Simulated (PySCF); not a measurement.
## MP2, SCS-MP2 and SOS-MP2 from spin components

System: C4H9 (SMILES [CH2-]C(C)C), charge -1, singlet, geometry from GFN2-xTB. Level: MP2/6-31G** (PySCF). Sums are taken with unrounded values, so a last digit can differ.

The PySCF input:
```python
from pyscf import gto, scf, mp

mol = gto.M(
    atom='''
C     0.003607    0.072759    0.358527
H     0.014130   -0.024556    1.491846
C     0.001972    1.489052   -0.212949
H    -0.878369    2.022651    0.264792
H     0.894098    2.017892    0.247925
C     1.242518   -0.686502   -0.130181
H     1.272518   -0.673301   -1.219109
H     2.148534   -0.203547    0.235865
H     1.247660   -1.730211    0.209644
C    -1.248439   -0.679813   -0.106477
H    -1.299085   -0.666395   -1.194638
H    -1.252717   -1.723497    0.233437
H    -2.144719   -0.192018    0.276719
''',
    basis='6-31g**',
    charge=-1,
    spin=0,
    verbose=4,
)

mf = scf.RHF(mol)
mf.kernel()

pt = mp.MP2(mf)
pt.kernel()
print('E(MP2) = %.10f' % pt.e_tot)
```

It gave an SCF energy of -156.594807 Eh, a same-spin correlation energy of -0.134161 Eh and an opposite-spin one of -0.469138 Eh.

Problem. Work out the MP2, SCS-MP2 (6/5 and 1/3) and SOS-MP2 (1.3 and 0) correlation and total energies.

Solution. MP2: -0.469138 + (-0.134161) = -0.603299 Eh, total -157.198106 Eh, as the program printed. SCS-MP2: 1.2 × (-0.469138) + (-0.134161)/3 = -0.607686 Eh, total -157.202493 Eh. SOS-MP2: 1.3 × (-0.469138) = -0.609880 Eh, total -157.204687 Eh. Opposite spins carry 78 % of the MP2 correlation; same-spin pairs are already kept apart by exchange.
